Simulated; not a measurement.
A nudged elastic band was laid between two geometries of C₂H₃BLi (7 atoms, charge 0, multiplicity 2).

Computed with an electronic-structure code, UKS B3LYP-D4/def2-SVP.

| Item | Value |
| --- | --- |
| movable images | 5 |
| climbing image | yes |
| spring | 5.0 eV/Å² |
| optimiser | quadratic models (default) |
| start path | through a guess of the saddle point |
| force threshold | 0.05 eV/Å |
| iteration limit | 50 |
| end points | relaxed |

Image 0:

```xyz
7
Properties=species:S:1:pos:R:3
Li -1.427 -3.101 -0.504
B -0.434 -1.312 -0.112
C 0.328 -0.093 0.205
C 0.149 1.251 -0.049
H 1.240 -0.367 0.775
H -0.721 1.616 -0.604
H 0.864 2.006 0.291
```

Image 6:

```xyz
7
Properties=species:S:1:pos:R:3
Li -1.428 -3.100 -0.504
B -0.433 -1.312 -0.113
C 0.329 -0.094 0.205
C 0.149 1.251 -0.050
H 1.242 -0.366 0.775
H 0.863 2.006 0.290
H -0.722 1.615 -0.604
```

Q: What changes between the two ends?

A: No bond is made or broken. The dihedral B2–C3–C4–H6 goes from 0 to 180°. The two ends are copies of one structure, up to a mirror image or an exchange of like atoms.

Q: What energy profile does the band end with?

A: The run converged. The highest image is number 3 of 0 to 6, 0.90 eV above the ends, which have the same energy within 2 meV. A vibrational analysis at the climbing image gives one clearly imaginary mode, 585i cm⁻¹: a first-order saddle point.

| image | path coordinate (Å) | energy (eV) | dihedral B2–C3–C4–H6 (°) |
| --- | --- | --- | --- |
| 0 | 0.00 | 0.00 | 0 |
| 1 | 0.63 | 0.12 | 18 |
| 2 | 1.27 | 0.62 | 56 |
| 3 | 1.90 | 0.90 | 92 |
| 4 | 2.53 | 0.62 | 121 |
| 5 | 3.16 | 0.12 | 156 |
| 6 | 3.79 | 0.00 | 180 |

Q: What is the geometry of the highest image?

A: 
```xyz
7
Properties=species:S:1:pos:R:3:forces:R:3
Li -1.175 -3.152 -0.767 0.00 0.00 0.00
B -0.358 -1.319 -0.133 0.00 0.00 0.00
C 0.219 -0.117 0.341 -0.01 0.01 -0.01
C 0.163 1.268 -0.126 0.00 -0.01 0.00
H 0.827 -0.331 1.253 0.00 0.00 0.01
H -0.587 1.975 0.251 0.00 0.00 0.00
H 0.911 1.675 -0.819 0.00 0.00 0.00
```

Q: What are the harmonic wavenumbers there?

A: 585i, 23, 158, 305, 454, 474, 525, 957, 986, 1057, 1427, 1559, 2918, 3085, 3174 cm⁻¹.

The band took 9 iterations and about 2.7 core-minutes.

The run took 2.7 min on 1 thread of Arm Neoverse V2 (shared host), peak memory 0.22 GiB.
